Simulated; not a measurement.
Species: the chromium ion Cr3+. Configuration: [Ne] 3s2 3p4 3d3 4f2 (not the ground configuration). All-electron calculation, non-relativistic Kohn-Sham, PBE, spin-polarised, spherical densities, point nucleus; open shells are filled with parallel spins first. Program: a radial shooting solver on a logarithmic mesh with Libxc functionals.

Normalised radial functions P(r) = r R(r), r in bohr:

```
   r/bohr * 4f up (the largest magnitude, 0.565, reaches the edge; | marks zero)
  0.00719 *
 0.009437 *
  0.01249 *
  0.01639 *
  0.02151 *
  0.02824 *
  0.03736 *
  0.04904 *
  0.06437 *
  0.08449 *
   0.1118 *
   0.1467 *
   0.1926 *
   0.2528 *
   0.3345 |*
   0.4391 | *
   0.5763 |   *
   0.7564 |       *
    1.001 |             *
    1.314 |                      *
    1.724 |                                 *
    2.263 |                                             *
    2.995 |                                                      *
    3.931 |                                                  *
     5.16 |                                 *
    6.773 |              *
    8.961 |   *
    11.76 *
```

4f up: eigenvalue -13.920 eV, 0 radial nodes, <r> = 3.61 bohr, 90 % of the charge inside 5.32 bohr.

Time and hardware: the calculation behind this took 0.07 s (wall time) on one thread (processor not recorded).
